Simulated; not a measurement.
Cm80+, configuration [Ne] 3s2 3p4.

Calculated with a radial shooting solver on a logarithmic mesh with Libxc functionals: scalar-relativistic Kohn-Sham, BLYP, spin-polarised, spherical densities, finite nucleus; open shells are filled with parallel spins first (spin-orbit coupling, left out, can overturn this in heavy ions); Fermi nuclear charge, rms radius 5.8153 fm.

Energy parts (hartree):
part                       energy
total                 -22703.5957
kinetic                28574.5081
electron-nucleus      -52838.6083
Hartree                 1797.9550
exchange-correlation    -237.4504

Orbitals (lengths in bohr, moments of r in powers of bohr; r(90%) holds 90 % of the orbital's charge):
| orbital | occ. | eigenvalue (hartree) | r(90%) |
|---|---|---|---|
| 1s up | 1 | -5007.363 | 0.0238 |
| 1s down | 1 | -5006.971 | 0.0238 |
| 2s up | 1 | -1167.123 | 0.0833 |
| 2s down | 1 | -1166.849 | 0.0832 |
| 2p up | 3 | -1004.650 | 0.0818 |
| 2p down | 3 | -1004.267 | 0.0818 |
| 3s up | 1 | -464.6666 | 0.191 |
| 3s down | 1 | -463.5733 | 0.191 |
| 3p up | 3 | -418.1355 | 0.197 |
| 3p down | 1 | -417.0514 | 0.198 |

The highest occupied level is 3p down at -11348.5 eV. For comparison, the ionisation energy in NIST's Atomic Spectra Database is 11100 eV (theoretical). In exact Kohn-Sham theory the highest level is minus the ionisation energy, but local and semilocal functionals leave it too shallow, through self-interaction and a potential that decays too fast; potentials with the right tail come closer. The spin density at the nucleus is -321.0 e/bohr^3 (1s -492.2, 2s 106.5, 3s 64.7).

Run time: the calculation behind this needed 0.12 s (wall time) on one thread (processor not recorded).
